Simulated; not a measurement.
Isomers of CH$_{6}$AlFSi$_{2}$, relaxed with PBE0-D4/def2-TZVP; electronic energies, one conformer each and not always the lowest. Functionals use def2-TZVPP; CBS adds triple-zeta CCSD(T) − MP2 to the MP2 limit of def2-TZVPP and def2-QZVPP.

(1) Order them by energy at frozen-core CCSD(T)/CBS, lowest first. (Estimate.)
A. `F[Si]1([AlH2])C[SiH2]1`
B. `[F][Al]1[SiH2]C[SiH2]1`
C. `F[Si]1([SiH3])[CH2][AlH]1`
D. `FC[SiH]1[AlH][SiH2]1`

(2) How do HF/CBS(def2), B3LYP-D4, r2SCAN-D4, B3LYP place them (kcal/mol, against `[F][Al]1[SiH2]C[SiH2]1`)? (Best estimate.)

## Answers

(1) B (0.0 kcal/mol), A (25.4 kcal/mol), C (37.5 kcal/mol), D (86.9 kcal/mol).

(2) The calculation gave: 
```
                     isomer  HF/CBS(def2)  B3LYP-D4  r2SCAN-D4  B3LYP
     `FC[SiH]1[AlH][SiH2]1`          88.2      84.1       82.3   83.1
   `F[Si]1([AlH2])C[SiH2]1`          30.2      23.5       21.6   24.2
`F[Si]1([SiH3])[CH2][AlH]1`          37.4      36.1       35.3   35.8
```

B3LYP here is the variant with VWN-RPA as its local correlation; programs differ in this.

Wall times of runs on species here (11 atoms): PBE0-D4/def2-TZVPP single point (4 runs), 3.2 to 6.5 s each; PBE0-D4/def2-TZVP vibrational analysis, 7.6 min. They ran on 4 threads of various AMD EPYC and Arm Neoverse processors (where recorded). Some hosts were shared, so the times are rough. The program was a development build.
